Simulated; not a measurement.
Ru(C5H4Me)(CO)2(COMe) (C₁₀H₁₀O₃Ru). The state is a singlet with charge 0. Geometry PBE-D4/def2-SVP; atoms count from 1.

```xyz
24

Ru   -0.164    0.443   -0.199
C    -0.639   -0.959    1.614
C    -0.245   -0.721    3.041
C    -1.864   -0.583    0.985
C    -1.865   -1.082   -0.374
C    -0.639   -1.786   -0.578
C     0.137   -1.679    0.619
H     0.846   -0.557    3.140
H    -0.507   -1.600    3.668
H    -0.764    0.161    3.463
H    -2.677   -0.022    1.463
H    -2.670   -0.966   -1.108
H    -0.325   -2.262   -1.513
H     1.126   -2.123    0.787
C     1.326    1.266    0.530
O     2.242    1.745    1.076
C    -0.948    2.087   -0.587
O    -1.453    3.116   -0.799
C     0.554    0.507   -2.165
C     1.909    1.128   -2.461
O    -0.127    0.028   -3.050
H     2.121    1.090   -3.548
H     1.925    2.178   -2.105
H     2.700    0.590   -1.900
```

In the def2 sets Ru takes a core potential; there is no spin–orbit coupling. Single mean-field runs in def2-TZVP are fitted with def2-universal-jkfit.

Q: Estimate the Mulliken populations from the PBE0/def2-TZVP orbitals of the program.

A: 
| atom | charge (e) | d electrons |
| --- | --- | --- |
| Ru1 | 0.43 | 6.59 |
| C2 | 0.10 | – |
| C3 | -0.45 | – |
| C4 | -0.19 | – |
| C5 | -0.16 | – |
| C6 | -0.13 | – |
| C7 | -0.19 | – |
| H8 | 0.15 | – |
| H9 | 0.15 | – |
| H10 | 0.15 | – |
| H11 | 0.15 | – |
| H12 | 0.16 | – |
| H13 | 0.17 | – |
| H14 | 0.15 | – |
| C15 | -0.06 | – |
| O16 | -0.16 | – |
| C17 | -0.03 | – |
| O18 | -0.15 | – |
| C19 | 0.14 | – |
| C20 | -0.35 | – |
| O21 | -0.30 | – |
| H22 | 0.13 | – |
| H23 | 0.14 | – |
| H24 | 0.14 | – |
Mulliken values and Mayer orders depend strongly on the basis.

Q: And the Mayer bond orders between bonded heavy atoms (over 0.3)?

A: Ru1–C2 0.31 (2.34 Å); Ru1–C4 0.36 (2.31 Å); Ru1–C5 0.38 (2.29 Å); Ru1–C6 0.32 (2.31 Å); Ru1–C7 0.41 (2.29 Å); Ru1–C15 1.20 (1.85 Å); Ru1–C17 1.16 (1.86 Å); Ru1–C19 0.89 (2.09 Å); C2–C3 0.95 (1.50 Å); C2–C4 1.29 (1.43 Å); C2–C7 1.14 (1.45 Å); C4–C5 1.18 (1.45 Å); C5–C6 1.31 (1.43 Å); C6–C7 1.27 (1.43 Å); C15–O16 2.18 (1.17 Å); C17–O18 2.20 (1.17 Å); C19–C20 0.92 (1.52 Å); C19–O21 1.99 (1.22 Å).
